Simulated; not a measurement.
```yaml
crystal:
  periodic: [false, false, false]
  atoms:
    - {symbol: F, position_ang: [-0.105047, -0.873075, 1.668882]}
    - {symbol: Sn, position_ang: [0.183894, -0.022281, -0.007400]}
    - {symbol: F, position_ang: [0.018077, 1.824750, 0.414792]}
    - {symbol: I, position_ang: [-1.811843, -0.668430, -1.593371]}
    - {symbol: H, position_ang: [1.764720, -0.334664, -0.524203]}
basis:
  gaussian: {orbitals: def2-mTZVP, fitting: {mean_field: cc-pVTZ-jkfit}, final_grid: {core_spheres: 8, valence_spheres: 7, degree: 23}}
magnetization: {spin_polarized: true, initial_magnetization: 1}
hamiltonian: {xc: {name: revPBE}}
output: {forces: true}
```

```sh
$ dft run in.yaml --threads 2 --pin off --events-out ev --progress --plain --max-ram 20480MiB --backend cpu
```

Output, abridged:

```
Error: a molecule whose nuclei and cores have a total charge of 66 cannot have a net charge of 0 together with 1 unpaired electrons
```

Q: Something in this input is off. What?

A: The number of unpaired electrons doesn't fit the electron count. The input was rejected before any iteration.
